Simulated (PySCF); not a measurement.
**Ionisation energy of Es(55+) by level of theory**

Es(55+) [Kr] 4d8 [4d3/2^4 4d5/2^4, M_J = 4] → Es(56+) [Kr] 4d7 [4d3/2^4 4d5/2^3, M_J = 9/2], as a difference of total energies. Calculation: PySCF 2.14, in an even-tempered Gaussian basis (16 s from 8.9 bohr⁻², ratio 2.8; 14 p from 12 bohr⁻², ratio 2.8; 9 d from 12 bohr⁻², ratio 2.8; 3 f from 48 bohr⁻², ratio 3); the two-component X2C-1e Hamiltonian. Correlated levels: [Ar] 3d10 frozen; the 90 highest virtual spinors dropped. "Screened" scales the spin-orbit matrix elements by Boettger's factors to mimic the two-electron term; Breit and QED terms are absent.

```csv
method,ionisation energy (eV)
GHF (spin-free),3483.8
GMP2 (spin-free),3484.3
GHF (screened spin-orbit),3449.8
GMP2 (screened spin-orbit),3450.2
```

Breit and QED terms and the two-electron picture change are absent.

The spin-free rows relax to the high-spin LS determinant and lack the spin-orbit shift.

The labels give the starting determinants; with spin-orbit coupling the two ends relaxed to ⟨J²⟩ = 20.00, ⟨L²⟩ = 13.64, ⟨S²⟩ = 2.00 and ⟨J²⟩ = 24.75, ⟨L²⟩ = 16.80, ⟨S²⟩ = 2.67.

For comparison: 3449 ± 5 eV (theoretical estimate listed by NIST; NIST Atomic Spectra Database, ionization energies).
